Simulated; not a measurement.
A made-up structure of C2H4NSi (charge -1), singlet:

C1  (-0.253, -1.647, 0.620)
C2  (0.316, 0.982, -0.442)
Si3  (1.027, -0.367, 0.702)
N4  (-0.041, 1.811, -1.263)
H5  (-0.329, 2.505, -1.953)
H6  (0.555, 0.335, 1.982)
H7  (-0.050, -2.362, -0.136)
H8  (-1.246, -1.305, 0.480)
(Å)

It is relaxed with PBE-D4/def2-SVPD and then PBE0-D4/def2-TZVPD. Atoms count as bonded within 1.22 times the sum of their covalent radii (H–H: 0.88 Å). The end point is not checked to be a true minimum.

Problem. Does its bonding change? (A judgement: the text doesn't fix the answer.)

Solution. By the calculation: No: no bond forms or breaks.

Where it ends: The first stage lowers the energy by 1.12 eV in 16 steps. It ends as C₂H₄NSi ([CH2][SiH][C][NH]), total charge -1:
C1  (-0.359, -1.687, 0.420)
C2  (-0.089, 1.428, -0.331)
Si3  (0.345, -0.091, 0.519)
N4  (-0.034, 2.259, -1.269)
H5  (0.654, 2.027, -1.999)
H6  (0.836, 0.345, 1.865)
H7  (-0.693, -2.107, -0.524)
H8  (-0.682, -2.224, 1.309)
(Å)

Labels in which every atom is bracketed show which atoms are joined, not bond orders.

For scale, one of the runs: PBE0-D4/def2-TZVPD relaxation, 190 basis functions, launched by `dft run in.yaml --threads 2 --pin off --events-out ev --progress --plain --max-ram 4352MiB`. The run took about 21 s on 2 CPU threads of an AMD EPYC 9B45 (shared host).
